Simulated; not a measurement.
Reactions of `NCCS`.

Program: an electronic-structure code. Geometries: PBE0-D4/def2-TZVP. ΔE: electronic, gas phase. CCSD(T)/CBS adds triple-zeta CCSD(T) − MP2 to the extrapolated MP2 energy (def2 sets, frozen cores). This one scheme is used for every species. DFT in def2-TZVPP. One conformer a species, not always the lowest.

| reaction | ωB97M-V (kcal/mol) | CCSD(T)/CBS(def2) (kcal/mol) |
| --- | --- | --- |
| `NCCS` + `FC[SiH3]` → `FC[SiH2]CS` + CH₃NH₂ | -6.3 | -5.9 |
| `NCCS` + `OCS` → `NCSCO` + CH₃SH | -1.8 | -1.5 |
| `NCCS` + `BN` → `BNCCN` + H₂S | 2.7 | 2.8 |
| `NCCS` + `CC` → `CCCCN` + H₂S | -0.8 | -0.9 |

Largest T1 diagnostic: 0.012, for `BN`.

Wall times of runs on species here: PBE0-D4/def2-TZVP vibrational analysis (8 runs), 2.9 s to 2.5 min each. They ran on 2 to 4 threads of various AMD EPYC, Arm Neoverse and Intel Xeon processors (where recorded). Some shared hosts; development build.
